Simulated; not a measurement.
## Nudged elastic band run: Cl2H2Zn

The input (input.yaml):

```yaml
crystal:
  periodic: [false, false, false]
  atoms:
    - { symbol: Zn, position_ang: [0.719774, 0.0, 0.114141] }
    - { symbol: Cl, position_ang: [1.100742, 2.0e-06, 2.18995] }
    - { symbol: Cl, position_ang: [0.355177, -2.0e-06, -1.964323] }
    - { symbol: H, position_ang: [-2.90823, 1.0e-05, 0.755661] }
    - { symbol: H, position_ang: [-2.552363, -1.0e-05, 1.407972] }
basis:
  gaussian: { orbitals: def2-mTZVP }
hamiltonian:
  xc: b3lyp
neb:
  order_check: false
  images: 7
  f_tol: 0.05
  max_iterations: 60
  final_atoms:
    - { symbol: Zn, position_ang: [-0.93525678, 5.72e-06, -0.68627593] }
    - { symbol: Cl, position_ang: [0.0972951, -8.75e-06, 2.19632059] }
    - { symbol: Cl, position_ang: [1.00160304, 5.5e-07, -1.58892948] }
    - { symbol: H, position_ang: [-2.40475064, 1.053e-05, -0.23522057] }
    - { symbol: H, position_ang: [-1.04379072, -8.04e-06, 2.81750639] }
  initial_path:
    images:
      - { positions_ang: [[0.719774, 0.0, 0.114141], [1.100742, 2.0e-06, 2.18995], [0.355177, -2.0e-06, -1.964323], [-2.90823, 1.0e-05, 0.755661], [-2.552363, -1.0e-05, 1.407972]] }
      - { positions_ang: [[0.54107458, -6.0e-08, 0.0872553], [0.82032248, 1.39e-06, 2.29157964], [0.2732295, -1.52e-06, -2.03156467], [-2.62503117, 7.61e-06, 0.7113743], [-2.29449539, -7.43e-06, 1.44475643]] }
      - { positions_ang: [[0.36237516, -1.2e-07, 0.0603696], [0.53990297, 7.9e-07, 2.39320929], [0.19128201, -1.03e-06, -2.09880635], [-2.34183234, 5.22e-06, 0.6670876], [-2.03662779, -4.87e-06, 1.48154086]] }
      - { positions_ang: [[0.18367573, -1.7e-07, 0.0334839], [0.25948345, 1.8e-07, 2.49483893], [0.10933451, -5.5e-07, -2.16604802], [-2.05863352, 2.84e-06, 0.6228009], [-1.77876018, -2.3e-06, 1.51832529]] }
      - { positions_ang: [[0.00497631, -2.3e-07, 0.0065982], [-0.02093606, -4.2e-07, 2.59646857], [0.02738701, -6.0e-08, -2.23328969], [-1.77543469, 4.5e-07, 0.5785142], [-1.52089257, 2.7e-07, 1.55510972]] }
      - { positions_ang: [[-0.23008196, 1.26e-06, -0.16662033], [0.00862173, -2.5e-06, 2.49643157], [0.27094102, 9.0e-08, -2.07219964], [-1.93276368, 2.97e-06, 0.37508051], [-1.40161711, -1.81e-06, 1.87070889]] }
      - { positions_ang: [[-0.46514024, 2.75e-06, -0.33983886], [0.03817952, -4.59e-06, 2.39639458], [0.51449503, 2.4e-07, -1.91110959], [-2.09009266, 5.49e-06, 0.17164682], [-1.28234165, -3.89e-06, 2.18630806]] }
      - { positions_ang: [[-0.70019851, 4.23e-06, -0.5130574], [0.06773731, -6.67e-06, 2.29635758], [0.75804904, 3.9e-07, -1.75001954], [-2.24742165, 8.01e-06, -0.03178687], [-1.16306618, -5.97e-06, 2.50190722]] }
      - { positions_ang: [[-0.93525678, 5.72e-06, -0.68627593], [0.0972951, -8.75e-06, 2.19632059], [1.00160304, 5.5e-07, -1.58892948], [-2.40475064, 1.053e-05, -0.23522057], [-1.04379072, -8.04e-06, 2.81750639]] }
```

Command:

```bash
$ dft run input.yaml --threads 2 --pin off --max-ram 3072MiB --backend cpu --events-out ev --progress --plain --runs-dir out
```

Output, in part (warnings, iteration lines, the closing report on the highest movable image, with atoms numbered from 0):

```
NEB end point (image 0): max|allowed force component| = 1.897e-2 eV/Å (the criterion of neb.relax_end_points is 1.000e-2)
NEB end point (image 8): max|allowed force component| = 1.421e-2 eV/Å (the criterion of neb.relax_end_points is 1.000e-2)
NEB iter   1: max|band force component| = 6.563e0 eV/Å  barrier→ = 2.5576 eV  barrier← = 1.5078 eV  Δτ_max = 0.2000 Å  (233 SCF iters)
NEB iter   2: max|band force component| = 2.934e0 eV/Å  barrier→ = 1.7813 eV  barrier← = 0.7316 eV  Δτ_max = 0.2000 Å  (212 SCF iters)
NEB iter   3: max|band force component| = 5.290e-1 eV/Å  barrier→ = 1.5810 eV  barrier← = 0.5312 eV  Δτ_max = 0.1529 Å  (207 SCF iters)
NEB iter   4: max|band force component| = 6.280e-1 eV/Å  barrier→ = 1.4550 eV  barrier← = 0.4052 eV  Δτ_max = 0.0735 Å  (204 SCF iters)
NEB iter   5: max|band force component| = 5.049e-1 eV/Å  barrier→ = 1.4682 eV  barrier← = 0.4185 eV  CI = image 5  Δτ_max = 0.1582 Å  (206 SCF iters)
NEB iter   6: max|band force component| = 9.793e-1 eV/Å  barrier→ = 1.6747 eV  barrier← = 0.6249 eV  CI = image 5  Δτ_max = 0.0766 Å  (208 SCF iters)
NEB iter   7: max|band force component| = 4.289e-1 eV/Å  barrier→ = 1.6912 eV  barrier← = 0.6414 eV  CI = image 5  Δτ_max = 0.0514 Å  (199 SCF iters)
NEB iter   8: max|band force component| = 2.002e-1 eV/Å  barrier→ = 1.6865 eV  barrier← = 0.6367 eV  CI = image 5  Δτ_max = 0.0172 Å  (194 SCF iters)
NEB iter   9: max|band force component| = 1.011e-1 eV/Å  barrier→ = 1.6834 eV  barrier← = 0.6337 eV  CI = image 5  Δτ_max = 0.0118 Å  (180 SCF iters)
NEB iter  10: max|band force component| = 3.418e-2 eV/Å  barrier→ = 1.6820 eV  barrier← = 0.6322 eV  CI = image 5  Δτ_max = 0.0000 Å  (345 SCF iters)
Total energy: -73501.10245361 eV, -2701.1156943334 hartree
Atom 0 at    -0.581826     0.000000    -0.142231 Å, force    -0.000876     0.000000    -0.045228 eV/Å
Atom 1 at     0.078480    -0.000003     2.268812 Å, force     0.020244    -0.000000     0.031791 eV/Å
Atom 2 at     0.563468     0.000000    -1.931685 Å, force    -0.018296     0.000000     0.023552 eV/Å
Atom 3 at    -2.024870     0.000003     0.724506 Å, force     0.020300    -0.000000    -0.009671 eV/Å
Atom 4 at    -1.320152     0.000000     1.583999 Å, force    -0.021372     0.000000    -0.000445 eV/Å
Dipole moment:    -0.465542     0.000001     0.103664 e Å
```

The forces met the threshold. A vibrational analysis at the climbing image gives one clearly imaginary mode, 1069i cm⁻¹: a first-order saddle point. The orbitals stay closed-shell, which can raise the energy where a bond breaks towards radicals; this wasn't checked here.

Final band (atoms are numbered from 1 in the order of the input):

```csv
image,path coordinate (Å),energy (eV),Zn1–Cl2 (Å),H4–H5 (Å),Zn1–H4 (Å)
0,0.00,0.00,2.11,0.74,3.68
1,0.50,0.00,2.11,0.74,3.21
2,0.99,0.05,2.12,0.74,2.80
3,1.49,0.28,2.14,0.75,2.35
4,1.99,0.94,2.26,0.80,1.95
5,2.48,1.68,2.50,1.11,1.68
6,3.13,1.21,3.00,1.77,1.55
7,3.78,1.08,3.12,2.54,1.54
8,4.43,1.05,3.06,3.34,1.54
```

Time of the run: 2.5 min on 2 threads of Arm Neoverse V1 (shared host), peak memory 0.18 GiB.
